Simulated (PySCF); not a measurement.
C₃H₂F₅O, charge +1, singlet, at a GFN2-xTB geometry of the parent state (a state made from the parent by changing its charge); MP2/STO-3G in PySCF.

Input for PySCF:
```python
from pyscf import gto, scf, mp

mol = gto.Mole()
mol.atom = '''
    O    -0.633803   -1.466104   -0.781344
    C    -0.378977   -0.560012    0.258408
    C    -1.199926    0.695158    0.171487
    F    -1.293300    1.317114   -0.996973
    F    -2.396021    0.664901    0.768533
    C     1.121607   -0.216718    0.165962
    F     1.453724    0.338727   -0.992533
    F     1.462376    0.645281    1.134795
    F     1.874961   -1.302179    0.329288
    H    -1.555270   -1.755083   -0.766774
    H    -0.546185   -1.001247    1.254381
'''
mol.basis = 'sto-3g'
mol.charge = 1
mol.spin = 0
mol.verbose = 4
mol.build()

mf = scf.RHF(mol)
mf.kernel()

pt = mp.MP2(mf)
pt.kernel()
print('E(MP2) = %.10f' % pt.e_tot)
```

Task: What does PySCF print? Leave out banner, timings and long lists.

Result: 
```
PySCF version 2.14.0

[INPUT] verbose = 4
[INPUT] num. atoms = 11
[INPUT] num. electrons = 72
[INPUT] charge = 1
[INPUT] spin (= nelec alpha-beta = 2S) = 0
[INPUT] symmetry False subgroup None
[INPUT] Mole.unit = angstrom
[INPUT] Symbol           X                Y                Z      unit          X                Y                Z       unit  Magmom
[INPUT]  1 O     -0.633803000000  -1.466104000000  -0.781344000000 AA   -1.197714086928  -2.770535030129  -1.476526169072 Bohr   0.0
[INPUT]  2 C     -0.378977000000  -0.560012000000   0.258408000000 AA   -0.716162737509  -1.058269306470   0.488320348397 Bohr   0.0
[INPUT]  3 C     -1.199926000000   0.695158000000   0.171487000000 AA   -2.267531509745   1.313658233300   0.324063463923 Bohr   0.0
[INPUT]  4 F     -1.293300000000   1.317114000000  -0.996973000000 AA   -2.443982796900   2.488984734830  -1.884005923586 Bohr   0.0
[INPUT]  5 F     -2.396021000000   0.664901000000   0.768533000000 AA   -4.527823478707   1.256480789949   1.452316887690 Bohr   0.0
[INPUT]  6 C      1.121607000000  -0.216718000000   0.165962000000 AA    2.119530049395  -0.409537666263   0.313622727085 Bohr   0.0
[INPUT]  7 F      1.453724000000   0.338727000000  -0.992533000000 AA    2.747140220707   0.640101260996  -1.875615539593 Bohr   0.0
[INPUT]  8 F      1.462376000000   0.645281000000   1.134795000000 AA    2.763490131137   1.219404363385   2.144451757526 Bohr   0.0
[INPUT]  9 F      1.874961000000  -1.302179000000   0.329288000000 AA    3.543162784241  -2.460761675160   0.622264136106 Bohr   0.0
[INPUT] 10 H     -1.555270000000  -1.755083000000  -0.766774000000 AA   -2.939034349752  -3.316626195880  -1.448992859437 Bohr   0.0
[INPUT] 11 H     -0.546185000000  -1.001247000000   1.254381000000 AA   -1.032140063346  -1.892082613042   2.370436545858 Bohr   0.0

nuclear repulsion = 525.23331181091
number of shells = 29
number of NR pGTOs = 141
number of NR cGTOs = 47
basis = sto-3g
ecp = {}

******** <class 'pyscf.scf.hf.RHF'> ********
method = RHF
initial guess = minao
damping factor = 0
level_shift factor = 0
DIIS = <class 'pyscf.scf.diis.CDIIS'>
diis_start_cycle = 1
diis_space = 8
diis_damp = 0
SCF conv_tol = 1e-09
SCF conv_tol_grad = None
SCF max_cycles = 50
direct_scf = True
direct_scf_tol = 1e-13
Set gradient conv threshold to 3.16228e-05
Initial guess from minao.
init E= -678.906937382014
  HOMO = -0.413489601750394  LUMO = -0.0913866758747595  gap/eV = 8.76487
cycle= 1 E= -676.586292975151  delta_E= 2.32  |g|= 1.19  |ddm|= 4.35
  HOMO = -0.589609640254206  LUMO = -0.373726980283253  gap/eV = 5.87447
cycle= 2 E= -676.974485034574  delta_E= -0.388  |g|= 0.644  |ddm|= 2.25
  HOMO = -0.606323569698369  LUMO = -0.227513568440426  gap/eV = 10.30795
cycle= 3 E= -677.095987443151  delta_E= -0.122  |g|= 0.0948  |ddm|= 0.818
  HOMO = -0.616008655809894  LUMO = -0.220188364970131  gap/eV = 10.77082
cycle= 4 E= -677.100761849359  delta_E= -0.00477  |g|= 0.0304  |ddm|= 0.179
  HOMO = -0.620527666447372  LUMO = -0.213248977637882  gap/eV = 11.08262
cycle= 5 E= -677.101548314587  delta_E= -0.000786  |g|= 0.00904  |ddm|= 0.0887
  HOMO = -0.619687621200152  LUMO = -0.214570077286026  gap/eV = 11.02381
cycle= 6 E= -677.101641871428  delta_E= -9.36e-05  |g|= 0.00354  |ddm|= 0.0301
  HOMO = -0.619646993175565  LUMO = -0.214266872558296  gap/eV = 11.03095
cycle= 7 E= -677.101660088159  delta_E= -1.82e-05  |g|= 0.00141  |ddm|= 0.0143
  HOMO = -0.619589643830263  LUMO = -0.214288695306849  gap/eV = 11.02880
cycle= 8 E= -677.101663283218  delta_E= -3.2e-06  |g|= 0.000468  |ddm|= 0.00677
  HOMO = -0.61954610937006  LUMO = -0.214390363654811  gap/eV = 11.02485
cycle= 9 E= -677.101663645298  delta_E= -3.62e-07  |g|= 0.000163  |ddm|= 0.00252
  HOMO = -0.619541561694924  LUMO = -0.214394224816562  gap/eV = 11.02462
cycle= 10 E= -677.101663681103  delta_E= -3.58e-08  |g|= 4.67e-05  |ddm|= 0.000676
  HOMO = -0.619544504557146  LUMO = -0.214396715316568  gap/eV = 11.02463
cycle= 11 E= -677.101663683687  delta_E= -2.58e-09  |g|= 1.68e-05  |ddm|= 0.000179
  HOMO = -0.619544096951825  LUMO = -0.214394087166534  gap/eV = 11.02469
cycle= 12 E= -677.101663683921  delta_E= -2.33e-10  |g|= 4.46e-06  |ddm|= 5.5e-05
  HOMO = -0.619544484055553  LUMO = -0.214394550330883  gap/eV = 11.02469
Extra cycle  E= -677.101663683937  delta_E= -1.59e-11  |g|= 2.05e-06  |ddm|= 8.98e-06
converged SCF energy = -677.101663683937

******** <class 'pyscf.mp.mp2.RMP2'> ********
nocc = 36, nmo = 47
E(RMP2) = -677.412003874778  E_corr = -0.310340190841679
E(SCS-RMP2) = -677.421665649059  E_corr = -0.320001965122937
E_corr(same-spin) = -0.0604687660235504
E_corr(oppo-spin) = -0.249871424818128
E(MP2) = -677.4120038748
```
